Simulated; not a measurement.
Values are calculated unless marked as measured or tabulated.
Problem. The mean radii <r> (bohr) of the occupied orbitals of an atom or ion are listed with their occupations. Code: a radial shooting solver on a logarithmic mesh with Libxc functionals. Model: scalar-relativistic Kohn-Sham, r2SCAN, spin-unpolarised, spherical densities, finite nucleus; meta-GGA in the generalised Kohn-Sham scheme; Fermi nuclear charge, rms radius of each element as measured or else 0.836 A^(1/3) + 0.57 fm.

| orbital | occ. | <r> |
|---|---|---|
| 1s | 2 | 0.009465 |
| 2s | 2 | 0.03957 |
| 2p | 6 | 0.04023 |
| 3s | 2 | 0.1001 |
| 3p | 6 | 0.1078 |
| 3d | 1 | 0.09815 |

Name the element and its charge.

Solution. Z = 114, flerovium, charge +95: Fl95+ in [Ar] 3d1. The 1s radius gives Z: for a bare nucleus <r> = (2 gamma + 1)/(2Z) with gamma = sqrt(1 - (Z/c)^2), 0.009254 bohr for Z = 114, and screening makes it slightly larger (0.009465 here). The occupations add up to 19, and the charge is Z minus that.

The calculation behind this took 0.09 s of wall time on one thread of Arm Neoverse N1. The host was shared, so the time is rough.
